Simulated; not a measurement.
Geometry optimisation, DFT PBE, scalar-relativistic, plane waves, PAW.

Input file:

```yaml
crystal:
  lattice:
    - [7.53, 0.0, 0.0]
    - [-3.765, 6.521171, 0.0]
    - [0.0, 0.0, 13.0]
  atoms:
    - { symbol: B, position: [0.0, 0.0, 0.0769231] }
    - { symbol: "N", position: [0.2222222, 0.1111111, 0.0769231] }
    - { symbol: B, position: [0.0, 0.3333333, 0.0769231] }
    - { symbol: "N", position: [0.2222222, 0.4444444, 0.0769231] }
    - { symbol: B, position: [0.0, 0.6666667, 0.0769231] }
    - { symbol: "N", position: [0.2222222, 0.7777778, 0.0769231] }
    - { symbol: B, position: [0.3333333, 0.0, 0.0769231] }
    - { symbol: "N", position: [0.5555556, 0.1111111, 0.0769231] }
    - { symbol: B, position: [0.3333333, 0.3333333, 0.0769231] }
    - { symbol: "N", position: [0.5555556, 0.4444444, 0.0769231] }
    - { symbol: B, position: [0.3333333, 0.6666667, 0.0769231] }
    - { symbol: "N", position: [0.5555556, 0.7777778, 0.0769231] }
    - { symbol: B, position: [0.6666667, 0.0, 0.0769231] }
    - { symbol: "N", position: [0.8888889, 0.1111111, 0.0769231] }
    - { symbol: B, position: [0.6666667, 0.3333333, 0.0769231] }
    - { symbol: "N", position: [0.8888889, 0.4444444, 0.0769231] }
    - { symbol: B, position: [0.6666667, 0.6666667, 0.0769231] }
    - { symbol: "N", position: [0.8888889, 0.7777778, 0.0769231] }
    - { symbol: Cl, position: [0.0390232, 0.7663166, 0.2769231] }
    - { symbol: H, position: [0.0691065, 0.9385768, 0.3115385] }
basis:
  ecutwfc: 420.0
kpoints:
  mp_grid: { grid: [2, 2, 1] }
hamiltonian:
  xc: pbe
scf:
  occupations: { method: gaussian, width: 0.02 }
  lower_state_search: "off"
relax:
  f_tol: 0.03
  max_steps: 60
  adjacent_minimum: "off"
```

Launched with:

```bash
$ dft run input.yaml --threads 1 --pin off --max-ram 3072MiB --backend cpu --events-out ev --progress --plain --runs-dir out
```

Task: Where does it end, and by what steps?

Result: The run converged. The force dipped under the threshold on the way, but the program's further checks kept it going. Limits of this set-up: slab without dipole correction, no dispersion correction for a molecule that may bind weakly. After 17 steps the energy has fallen by 0.549 eV; Cl19 moved furthest, 1.31 Å.

```
step  energy less start (eV)  largest force component (eV/Å)  accepted
   0                  0.0000                           1.541       yes
   1                 -0.2829                           0.874       yes
   2                 -0.4002                           0.797       yes
   3                 -0.4808                           0.237       yes
   4                 -0.5176                           0.121       yes
   5                 -0.5351                           0.050       yes
   6                 -0.5406                           0.049       yes
   7                 -0.5415                           0.206       yes
   8                 -0.5354                           0.618        no
   9                 -0.5444                           0.025       yes
  10                 -0.5413                           0.410        no
  11                 -0.5451                           0.046       yes
  12                 -0.5457                           0.098       yes
  13                 -0.5459                           0.175       yes
  14                 -0.5471                           0.008       yes
  15                 -0.5471                           0.008       yes
  16                 -0.5479                           0.014       yes
  17                 -0.5488                           0.011       yes
```

```xyz
20
Lattice="7.5300 0.0000 0.0000 -3.7650 6.5212 0.0000 0.0000 0.0000 13.0000" Properties=species:S:1:pos:R:3
B -0.019 -0.018 0.936
N 1.238 0.706 0.954
B -1.272 2.157 0.934
N -0.017 2.881 0.937
B -2.527 4.329 0.934
N -1.272 5.054 0.935
B 2.495 -0.018 0.938
N 3.748 0.707 0.934
B 1.238 2.158 0.943
N 2.493 2.881 0.937
B -0.017 4.330 0.936
N 1.238 5.054 0.935
B 5.003 -0.018 0.934
N 6.258 0.707 0.934
B 3.748 2.156 0.935
N 5.003 2.881 0.931
B 2.492 4.330 0.936
N 3.748 5.054 0.936
Cl -2.600 5.288 4.873
H -2.699 6.148 3.917
```

Whether the end is a true minimum wasn't checked by a vibrational analysis.

Time of the run: 2.1 min on 1 CPU thread of a shared host.
